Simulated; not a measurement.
Problem. The mean radii <r> (bohr) of the occupied orbitals of an atom or ion are listed with their occupations. Method: scalar-relativistic Kohn-Sham, LDA (Slater exchange, VWN5 correlation), spin-polarised, spherical densities, finite nucleus; Fermi nuclear charge, rms radius of each element as measured or else 0.836 A^(1/3) + 0.57 fm; computed with a radial shooting solver on a logarithmic mesh with Libxc functionals.

orbital  occ.      <r>
1s down     1  0.01125
1s up       1  0.01125
2s up       1  0.04715
2s down     1  0.04715
2p up       3  0.04577
2p down     3  0.04577
3s up       1   0.1222
3s down     1   0.1222
3p up       3   0.1295
3p down     3   0.1295
3d up       5   0.1187
3d down     5   0.1187
4s up       1   0.2617
4s down     1   0.2617
4p up       3   0.2878
4p down     3   0.2878
4d up       5   0.2971
4d down     5   0.2971
4f up       7   0.2851
4f down     7   0.2851
5s up       1   0.5249
5s down     1   0.5249
5p up       3   0.5995
5p down     3   0.5995
5d up       5   0.6881
5d down     5   0.6880
6s up       1    1.141
6s down     1    1.139
6p up       3    1.455
6p down     3    1.451
5f up       7   0.9417
5f down     7   0.9391
7s up       1    2.997
7s down     1    3.026
6d up       1    2.425

Name the element and its charge. Open shells, if any, are filled with parallel spins first.

Solution. Z = 104, rutherfordium, charge +1: Rf+ in [Rn] 5f14 6d1 7s2. The 1s radius gives Z: for a bare nucleus <r> = (2 gamma + 1)/(2Z) with gamma = sqrt(1 - (Z/c)^2), 0.01107 bohr for Z = 104, and screening makes it slightly larger (0.01125 here). The occupations add up to 103, and the charge is Z minus that.

The run behind this needed 0.4 s (wall time) on one thread (processor not recorded).
